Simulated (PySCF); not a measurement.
PySCF input for C₃H₅GeNO, SMILES [N]1[Ge@H]([O]C=1)[CH]=C, TDDFT-ωB97X/def2-SVPD. The structure is a stationary point at PBE0-D3(BJ)/def2-SVP. The structure was generated by enumeration; whether it is a known compound was not checked. One conformer was computed; it need not be the lowest.

```python
import numpy as np
from pyscf import gto, scf, dft, tdscf

mol = gto.M(
    atom='''
    C    -2.40248361   -0.54439370   -0.22098294
    C    -1.71314409    0.58672196   -0.04023674
    Ge    0.17513734    0.50728730    0.29448346
    N     1.39452803    0.15841348   -1.10014552
    C     1.44735864   -1.02897055   -0.61478571
    O     0.69046034   -1.30537665    0.46674572
    H    -1.91054976   -1.52255801   -0.19060992
    H    -3.48344369   -0.53762249   -0.39874416
    H    -2.22238192    1.55688391   -0.06124332
    H     0.67270082    1.37958528    1.45642994
    H     2.06351517   -1.85550999   -1.00621788
    ''',
    basis='def2-SVPD',
    charge=0,
    spin=0,
    max_memory=1600,
    verbose=4,
)
mf = dft.RKS(mol, xc='wb97x').density_fit(auxbasis='def2-universal-jkfit')
mf.grids.level = 3
mf.conv_tol = 1e-9
mf.max_cycle = 100
mf.kernel()
mf.grids = dft.Grids(mol).set(level=1).build(with_non0tab=True)  # coarser grid for the response kernel
td = tdscf.TDDFT(mf)
td.singlet = True
td.nstates = 10
td.conv_tol = 1e-4
td.positive_eig_threshold = 1e-6
td.kernel(x0=td.get_init_guess(mf, 15))
td.analyze()
tt = tdscf.TDA(mf)
tt.singlet = False
tt.nstates = 4
tt.conv_tol = 1e-4
tt.positive_eig_threshold = 1e-6
tt.kernel(x0=tt.get_init_guess(mf, 9))
tt.analyze(verbose=3)
```

Program output:

```
PySCF version 2.14.0

[INPUT] verbose = 4
[INPUT] num. atoms = 11
[INPUT] num. electrons = 70
[INPUT] charge = 0
[INPUT] spin (= nelec alpha-beta = 2S) = 0
[INPUT] symmetry False subgroup None
[INPUT] Mole.unit = angstrom
[INPUT] Symbol           X                Y                Z      unit          X                Y                Z       unit  Magmom
[INPUT]  1 C     -2.402483610000  -0.544393700000  -0.220982940000 AA   -4.540036041656  -1.028754996939  -0.417597234801 Bohr   0.0
[INPUT]  2 C     -1.713144090000   0.586721960000  -0.040236740000 AA   -3.237373142017   1.108743815668  -0.076036418745 Bohr   0.0
[INPUT]  3 Ge     0.175137340000   0.507287300000   0.294483460000 AA    0.330961606785   0.958634063470   0.556493087614 Bohr   0.0
[INPUT]  4 N      1.394528030000   0.158413480000  -1.100145520000 AA    2.635276049729   0.299358091639  -2.078973729967 Bohr   0.0
[INPUT]  5 C      1.447358640000  -1.028970550000  -0.614785710000 AA    2.735111433623  -1.944472529743  -1.161776617196 Bohr   0.0
[INPUT]  6 O      0.690460340000  -1.305376650000   0.466745720000 AA    1.304780942474  -2.466804357902   0.882021580613 Bohr   0.0
[INPUT]  7 H     -1.910549760000  -1.522558010000  -0.190609920000 AA   -3.610415793754  -2.877217647663  -0.360200545425 Bohr   0.0
[INPUT]  8 H     -3.483443690000  -0.537622490000  -0.398744160000 AA   -6.582754544444  -1.015959264507  -0.753517256170 Bohr   0.0
[INPUT]  9 H     -2.222381920000   1.556883910000  -0.061243320000 AA   -4.199693172985   2.942084197642  -0.115733101759 Bohr   0.0
[INPUT] 10 H      0.672700820000   1.379585280000   1.456429940000 AA    1.271220313570   2.607038344681   2.752253706217 Bohr   0.0
[INPUT] 11 H      2.063515170000  -1.855509990000  -1.006217880000 AA    3.899478525185  -3.506405702494  -1.901476214840 Bohr   0.0

nuclear repulsion = 441.137950779983
number of shells = 75
number of NR pGTOs = 283
number of NR cGTOs = 181
basis = def2-SVPD
ecp = {}


******** <class 'pyscf.df.df_jk.DFRKS'> ********
method = DFRKS
initial guess = minao
damping factor = 0
level_shift factor = 0
DIIS = <class 'pyscf.scf.diis.CDIIS'>
diis_start_cycle = 1
diis_space = 8
diis_damp = 0
SCF conv_tol = 1e-09
SCF conv_tol_grad = None
SCF max_cycles = 100
direct_scf = False
XC library pyscf.dft.libxc version 7.1.2
    S. Lehtola, C. Steigemann, M. J. T. Oliveira, and M. A. L. Marques,  SoftwareX 7, 1–5 (2018)
XC functionals = wb97x
    J.-D. Chai and M. Head-Gordon,  J. Chem. Phys. 128, 084106 (2008)
radial grids:
    Treutler-Ahlrichs [JCP 102, 346 (1995); DOI:10.1063/1.469408] (M4) radial grids

becke partition: Becke, JCP 88, 2547 (1988); DOI:10.1063/1.454033
pruning grids: <function nwchem_prune>
grids dens level: 3
symmetrized grids: False
atomic radii adjust function: <function treutler_atomic_radii_adjust>
small_rho_cutoff = 0
Set gradient conv threshold to 3.16228e-05
Initial guess from minao.
tot grids = 140024
******** <class 'pyscf.df.df.DF'> ********
auxbasis = def2-universal-jkfit
Create RSH-DF object <pyscf.df.df.DF object> for omega=0.3
******** <class 'pyscf.df.df.DF'> ********
auxbasis = auxmol.basis = def2-universal-jkfit
init E= -2323.98621108833
  HOMO = -0.310535395951852  LUMO = -0.052343858274456  gap/eV = 7.02575
cycle= 1 E= -2323.65792953892  delta_E= 0.328  |g|= 0.87  |ddm|= 4.85
  HOMO = -0.2699857025051  LUMO = 0.0104819440663055  gap/eV = 7.63191
cycle= 2 E= -2323.64868651951  delta_E= 0.00924  |g|= 0.98  |ddm|= 2.99
  HOMO = -0.361263642620886  LUMO = 0.0182397811104078  gap/eV = 10.32681
cycle= 3 E= -2323.80889919829  delta_E= -0.16  |g|= 0.0728  |ddm|= 1.53
  HOMO = -0.365476325816249  LUMO = 0.0237842524908594  gap/eV = 10.59232
cycle= 4 E= -2323.80955343462  delta_E= -0.000654  |g|= 0.0578  |ddm|= 0.274
  HOMO = -0.362490570045086  LUMO = 0.0255652187515332  gap/eV = 10.55954
cycle= 5 E= -2323.81023246928  delta_E= -0.000679  |g|= 0.0127  |ddm|= 0.109
  HOMO = -0.364505215182018  LUMO = 0.0254638394643329  gap/eV = 10.61160
cycle= 6 E= -2323.81027363716  delta_E= -4.12e-05  |g|= 0.00333  |ddm|= 0.03
  HOMO = -0.364086785348648  LUMO = 0.0253610935731796  gap/eV = 10.59742
cycle= 7 E= -2323.81027695215  delta_E= -3.31e-06  |g|= 0.00149  |ddm|= 0.0116
  HOMO = -0.364167779529402  LUMO = 0.0253857992247601  gap/eV = 10.60029
cycle= 8 E= -2323.81027775176  delta_E= -8e-07  |g|= 0.000398  |ddm|= 0.00407
  HOMO = -0.364216115182723  LUMO = 0.025402394574519  gap/eV = 10.60206
cycle= 9 E= -2323.81027786637  delta_E= -1.15e-07  |g|= 0.000148  |ddm|= 0.00166
  HOMO = -0.364221902225748  LUMO = 0.0253909409023647  gap/eV = 10.60191
cycle= 10 E= -2323.81027788013  delta_E= -1.38e-08  |g|= 5.34e-05  |ddm|= 0.000508
  HOMO = -0.364224814251079  LUMO = 0.0253920932914209  gap/eV = 10.60202
cycle= 11 E= -2323.81027788183  delta_E= -1.7e-09  |g|= 1.85e-05  |ddm|= 0.000242
  HOMO = -0.364224371972719  LUMO = 0.0253934555677016  gap/eV = 10.60204
cycle= 12 E= -2323.810277882  delta_E= -1.76e-10  |g|= 7.5e-06  |ddm|= 9.87e-05
  HOMO = -0.364225325214347  LUMO = 0.025392271820019  gap/eV = 10.60203
Extra cycle  E= -2323.81027788201  delta_E= -1.82e-12  |g|= 6.55e-06  |ddm|= 4.3e-05
converged SCF energy = -2323.81027788201
tot grids = 45616
Overwritten attributes  positive_eig_threshold  of <class 'pyscf.tdscf.rks.TDDFT'>


******** <class 'pyscf.tdscf.rks.TDDFT'> for <class 'pyscf.df.df_jk.DFRKS'> ********
nstates = 10 singlet
deg_eia_thresh = 1.000e-03
wfnsym = None
conv_tol = 0.0001
eigh lindep = 1e-12
eigh level_shift = 0
eigh max_cycle = 100


Excitation energies (eV)
[5.70832728 5.8201415  5.93431821 6.61244627 6.76834301 7.13787858
 7.35887426 7.43874498 7.85230408 7.89997247]

** Singlet excitation energies and oscillator strengths **
Excited State   1:      5.70833 eV    217.20 nm  f=0.0262
      35 -> 36       -0.51201
      35 -> 38        0.29345
      35 -> 39       -0.30744
      35 -> 41        0.15237
Excited State   2:      5.82014 eV    213.03 nm  f=0.0141
      34 -> 36        0.54361
      34 -> 37        0.13501
      35 -> 36        0.22806
      35 -> 37        0.14065
      35 -> 38        0.16635
      35 -> 39       -0.19792
Excited State   3:      5.93432 eV    208.93 nm  f=0.0223
      34 -> 36       -0.37395
      34 -> 37       -0.12110
      35 -> 36        0.34683
      35 -> 37        0.23991
      35 -> 38        0.22638
      35 -> 39       -0.29025
Excited State   4:      6.61245 eV    187.50 nm  f=0.0086
      31 -> 36        0.15168
      32 -> 36       -0.55478
      34 -> 37       -0.19688
      34 -> 38       -0.16055
      34 -> 39        0.17357
      35 -> 37       -0.17071
Excited State   5:      6.76834 eV    183.18 nm  f=0.0539
      31 -> 36       -0.16512
      32 -> 36        0.20469
      33 -> 36        0.38842
      34 -> 37       -0.13260
      34 -> 38       -0.32104
      34 -> 39        0.30575
      35 -> 37       -0.12531
Excited State   6:      7.13788 eV    173.70 nm  f=0.2078
      31 -> 36        0.13133
      32 -> 36       -0.11341
      32 -> 37        0.10716
      33 -> 36        0.54276
      34 -> 38        0.25196
      34 -> 39       -0.21452
Excited State   7:      7.35887 eV    168.48 nm  f=0.0250
      31 -> 36       -0.10759
      32 -> 36       -0.21994
      33 -> 36        0.14657
      33 -> 37        0.10106
      34 -> 37        0.21520
      34 -> 38       -0.10080
      35 -> 36       -0.15495
      35 -> 37        0.46336
      35 -> 38       -0.12894
      35 -> 39        0.12995
Excited State   8:      7.43874 eV    166.67 nm  f=0.0282
      34 -> 36       -0.16265
      34 -> 37        0.51690
      34 -> 40       -0.11113
      34 -> 42       -0.14570
      35 -> 37       -0.28597
Excited State   9:      7.85230 eV    157.90 nm  f=0.0332
      31 -> 36       -0.53743
      31 -> 37       -0.17244
      32 -> 36       -0.11795
      33 -> 37        0.16224
      34 -> 38        0.12345
      34 -> 40       -0.11107
      35 -> 37       -0.15676
      35 -> 39       -0.11841
Excited State  10:      7.89997 eV    156.94 nm  f=0.0203
      30 -> 36       -0.10435
      31 -> 36        0.12715
      31 -> 39        0.10307
      32 -> 36        0.10830
      32 -> 37        0.13761
      32 -> 38       -0.12538
      32 -> 39        0.10468
      34 -> 37       -0.19512
      34 -> 38       -0.13850
      34 -> 39       -0.11038
      34 -> 40       -0.32632
      34 -> 42       -0.12174
      35 -> 40       -0.28174
      35 -> 41        0.10577
      35 -> 42       -0.13558

** Transition electric dipole moments (AU) **
state          X           Y           Z        Dip. S.      Osc.
  1        -0.4209      0.0509      0.0866      0.1872      0.0262
  2         0.2956     -0.0100      0.1084      0.0992      0.0141
  3         0.3546     -0.0626     -0.1545      0.1536      0.0223
  4        -0.0041     -0.2299     -0.0205      0.0533      0.0086
  5         0.5267      0.0272      0.2162      0.3249      0.0539
  6         0.6647      0.8575      0.1056      1.1883      0.2078
  7        -0.2926     -0.1821      0.1405      0.1385      0.0250
  8         0.2942      0.2419     -0.0984      0.1548      0.0282
  9        -0.2289      0.1601     -0.3076      0.1726      0.0332
 10        -0.2529     -0.1453      0.1402      0.1047      0.0203

** Transition velocity dipole moments (imaginary part, AU) **
state          X           Y           Z        Dip. S.      Osc.
  1        -0.0870      0.0143      0.0222      0.0083      0.0262
  2         0.0668     -0.0015      0.0239      0.0050      0.0157
  3         0.0808     -0.0164     -0.0328      0.0079      0.0241
  4        -0.0005     -0.0532     -0.0055      0.0029      0.0078
  5         0.1298      0.0084      0.0533      0.0198      0.0530
  6         0.1713      0.2227      0.0299      0.0798      0.2028
  7        -0.0811     -0.0492      0.0415      0.0107      0.0264
  8         0.0801      0.0667     -0.0295      0.0117      0.0286
  9        -0.0666      0.0464     -0.0896      0.0146      0.0338
 10        -0.0760     -0.0432      0.0475      0.0099      0.0227

** Transition magnetic dipole moments (imaginary part, AU) **
state          X           Y           Z
  1        -0.5368      0.6640     -0.5844
  2         0.0302      0.2184      0.3669
  3         0.2066      0.4569      0.3065
  4         0.1431     -0.1846      0.6490
  5         1.0526      0.3883      1.3238
  6        -0.7321     -0.7184      0.2325
  7         0.6773     -0.2502      0.0490
  8        -0.1166     -0.6484     -0.0188
  9         0.6799     -0.1552     -0.4639
 10        -0.2500     -0.3171     -0.9418
Overwritten attributes  positive_eig_threshold  of <class 'pyscf.tdscf.rks.TDA'>


******** <class 'pyscf.tdscf.rks.TDA'> for <class 'pyscf.df.df_jk.DFRKS'> ********
nstates = 4 triplet
deg_eia_thresh = 1.000e-03
wfnsym = None
conv_tol = 0.0001
eigh lindep = 1e-12
eigh level_shift = 0
eigh max_cycle = 100


Excitation energies (eV)
[4.26883414 4.91847873 5.31752712 5.51157308]

** Triplet excitation energies and oscillator strengths **
Excited State   1:      4.26883 eV    290.44 nm  f=0.0000
Excited State   2:      4.91848 eV    252.08 nm  f=0.0000
Excited State   3:      5.31753 eV    233.16 nm  f=0.0000
Excited State   4:      5.51157 eV    224.95 nm  f=0.0000
```

The run converged.

Cost: very roughly 14 core-minutes.
